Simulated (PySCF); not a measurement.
O4Os, triplet, at a GFN2-xTB geometry (such geometries of metal compounds can be far from the true shape) (an excited state: the ground state of OsO4 is a closed-shell singlet) (core potentials on Os).

Here is a job for PySCF.
```python
from pyscf import gto, scf, dft

mol = gto.M(
    atom='''
Os   -0.000000   -0.000000   -0.000000
O     1.255627    0.854038   -0.685662
O     0.906933   -1.043438    0.929958
O    -1.138647   -1.092528   -0.534769
O    -1.023913    1.281929    0.290473
''',
    basis='def2-svp',
    ecp={'Os': 'def2-svp'},
    charge=0,
    spin=2,
    verbose=4,
)

mf = dft.UKS(mol)
mf.xc = 'blyp'
mf = mf.density_fit(auxbasis='def2-universal-jkfit')
mf.kernel()
```

Q: Predict the Mulliken (on the basis functions themselves) charges in atom order from DF-BLYP/def2-SVP run with PySCF.

A: Os1 1.01, O2 -0.25, O3 -0.25, O4 -0.25, O5 -0.25

Q: What is the computed total energy (DF-BLYP/def2-SVP)?

A: -391.2139 Eh

These values belong to the state on which the SCF converged, a triplet that isn't the molecule's ground state and isn't shown to be the lowest triplet.

Q: Roughly what does it cost on one core?

A: very roughly 17 core-seconds.
